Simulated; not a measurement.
All-electron atom: the mendelevium ion Md+ in [Rn] 5f13 7s1.

Method: scalar-relativistic Kohn-Sham, r2SCAN, spin-unpolarised, spherical densities, finite nucleus; meta-GGA in the generalised Kohn-Sham scheme; Fermi nuclear charge, rms radius 5.89 fm (estimated from 0.836 A^(1/3) + 0.57 fm); computed with a radial shooting solver on a logarithmic mesh with Libxc functionals.

Energy parts (eV):
total: -969064.21
kinetic: 1190759.26
electron-nucleus: -2499962.97
Hartree: 355401.04
exchange-correlation: -15261.54

Orbitals (lengths in bohr, moments of r in powers of bohr; <r^-3> diverges for s and p1/2):
orbital,occ.,eigenvalue (eV),<r^-3>,<1/r>
1s,2,-146371.0,-,146.7
2s,2,-28445.52,-,34.68
2p,6,-22753.98,71500,27.27
3s,2,-7409.794,-,12.66
3p,6,-5858.570,18040,10.61
3d,10,-4699.686,1816,9.710
4s,2,-1998.358,-,5.542
4p,6,-1492.433,4985,4.747
4d,10,-1048.519,466.3,4.276
4f,14,-603.1779,107.6,3.932
5s,2,-465.9147,-,2.556
5p,6,-304.2799,1278,2.168
5d,10,-151.3237,101.3,1.826
6s,2,-70.0903,-,1.078
6p,6,-33.1132,185.6,0.8186
5f,13,-12.4668,12.30,1.250
7s,1,-9.4599,-,0.3535

The highest occupied level is 7s at -9.460 eV. The electron density at the nucleus is 1.495e+07 e/bohr^3 (large components only). The density falls to 0.001 e/bohr^3 at r = 4.35 bohr. Summed over all electrons, <r^2> = 66.24 bohr^2, which gives a Langevin (diamagnetic) susceptibility term of -52.5 x 10^-6 cm^3/mol.

The calculation behind this took 0.17 s on one thread (processor not recorded).
